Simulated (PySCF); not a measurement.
# Ionisation energy of Lr by level of theory

Lr [Rn] 5f14 7s2 7p1 [7p1/2^1, M_J = 1/2] → Lr⁺ [Rn] 5f14 7s2, as a difference of total energies. Computed with PySCF 2.14 in dyall-v3z (33s29p20d13f2g, 329 functions), with the two-component X2C-1e Hamiltonian. Correlated levels: [Kr] 4d10 4f14 frozen; the 214 highest virtual spinors dropped. "Screened" scales the spin-orbit matrix elements by Boettger's factors to mimic the two-electron term; Breit and QED terms are absent.

```json
{"method": "GHF (spin-free)", "ionisation energy (eV)": "3.832"}
{"method": "GMP2 (spin-free)", "ionisation energy (eV)": "3.878"}
{"method": "GHF (screened spin-orbit)", "ionisation energy (eV)": "4.666"}
{"method": "GMP2 (screened spin-orbit)", "ionisation energy (eV)": "4.663"}
```

The spin-free rows lack the spin-orbit shift.

For comparison: 4.96 ± 0.05 eV (measured; NIST Atomic Spectra Database, ionization energies).
